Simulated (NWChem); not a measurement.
```json
[
 {"": "A", "SMILES": "C(=O)=NBF", "formula": "CHBFNO", "geometry optimised at": "PBE-D3(BJ)/def2-SVP"},
 {"": "B", "SMILES": "[SiH3]O[Te][SiH3]", "formula": "Si2H6TeO", "geometry optimised at": "PBE0/def2-SVP"},
 {"": "C", "SMILES": "[NH2][In]([NH2])[OH]", "formula": "InN2H5O", "geometry optimised at": "PBE0/def2-SVP"},
 {"": "D", "SMILES": "[Cl][SnH]([Cl])[Cl]", "formula": "SnHCl3", "geometry optimised at": "PBE0/def2-SVP"}
]
```

Q: Rank by dipole moment, lowest first, as NWChem gives it at PBE/def2-SVP; def2 core potentials past Kr. Flexible species stand in one conformer each, which need not be the lowest.

A: A (0.66 D), B (1.45 D), D (2.00 D), C (2.58 D)
